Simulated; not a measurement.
Input:

Input:
```yaml
crystal:
  periodic: [false, false, false]
  atoms:
    - {symbol: F, position_ang: [-1.12968485, -0.21998396, 0.01408414]}
    - {symbol: C, position_ang: [-0.02344835, 0.49606341, 0.02044072]}
    - {symbol: F, position_ang: [1.14531708, -0.11072499, -0.02771129]}
basis:
  gaussian:
    orbitals: def2-TZVPD
hamiltonian:
  xc: {name: PBE}
total_charge: -1
magnetization: {spin_polarized: true, initial_magnetization: 1}
```

### Question
What final total energy does it print?

### Answer
-237.55519 Eh (PBE/def2-TZVPD). The basis has 117 functions.

This state (charge -1, doublet) is run at the relaxed geometry of the species with charge 0 and multiplicity 3.
